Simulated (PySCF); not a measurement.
A species of formula C7H11FOSi has this rotational fingerprint, computed with PBE0/pcSseg-1 in PySCF (dipole) on a GFN2-xTB geometry, gas phase:

* Rotational constants: A = 2064, B = 580.4, C = 499.6 MHz
* Dipole components: |μa| = 1.60 D, |μb| = 0.06 D, |μc| = 1.08 D
* Inertial defect: -104.21 u·Å²
* κ: -0.90

**Question.** Which candidate fits, each taken in the one conformer that was computed?
A. `[CH3:1][C:2]#[C:3]/[CH:4]=[C:5](\[CH3:6])[O:7][SiH2:8][CH2:9][F:10]` with C4–C5–O7–Si8 171°, C5–O7–Si8–C9 176°, O7–Si8–C9–F10 178°
B. `[CH2:1]=[CH:2][CH2:3][C:4]1=[C:5]([F:6])[Si@@H:7]([O:8][CH3:9])[CH2:10]1` with C1–C2–C3–C4 117°, C2–C3–C4–C5 103°, C5–Si7–O8–C9 -93°
C. `[CH2:1]=[C:2]([CH3:3])[C@@H:4]1[C:5](=[CH2:6])[C@@H:7]1[O:8][SiH2:9][F:10]` with C1–C2–C4–C5 -17°, C5–C7–O8–Si9 -34°, C7–O8–Si9–F10 164°
D. `[CH2:1]=[C:2]1[C@@H:3]([O:4][SiH2:5][F:6])[C@@H:7]1[CH:8]1[CH2:9][CH2:10]1` with C2–C3–O4–Si5 146°, C3–O4–Si5–F6 64°, C3–C7–C8–C9 -127°

**Answer.** D. It is C=C1[C@@H](O[SiH2]F)[C@@H]1C1CC1, an asymmetric top, point group C1. The candidates at the same level (rigid rotor, commonest isotopes):

| SMILES | A (MHz) | B (MHz) | C (MHz) | μa (D) | μb (D) | μc (D) | Δ (u·Å²) | point group | rotor |
| --- | --- | --- | --- | --- | --- | --- | --- | --- | --- |
| C=C(C)[C@@H]1C(=C)[C@@H]1O[SiH2]F | 1444 | 885.0 | 699.1 | 3.09 | 0.17 | 0.40 | -198.07 | C1 | asymmetric top |
| C=C1[C@@H](O[SiH2]F)[C@@H]1C1CC1 | 2064 | 580.4 | 499.6 | 1.60 | 0.06 | 1.08 | -104.21 | C1 | asymmetric top |
| CC#C/C=C(\C)O[SiH2]CF | 5063 | 327.4 | 310.8 | 1.95 | 0.89 | 0.19 | -17.15 | C1 | near-prolate asymmetric top |
| C=CCC1=C(F)[Si@@H](OC)C1 | 2441 | 559.1 | 487.1 | 1.22 | 1.03 | 0.33 | -73.41 | C1 | near-prolate asymmetric top |

`C=CCC1=C(F)[Si@@H](OC)C1` has A 18 % too high; `CC#C/C=C(\C)O[SiH2]CF` has A 145 % too high; `C=C(C)[C@@H]1C(=C)[C@@H]1O[SiH2]F` has B 52 % too high. No structure here is proved a minimum.

Cost: 4 timed runs behind this (PBE0/pcSseg-1 NMR shielding; inputs of 21 atoms) needed 52 s to 1.9 min of wall time each, on one thread of various Arm Neoverse processors. The hosts were shared, so the times are rough.
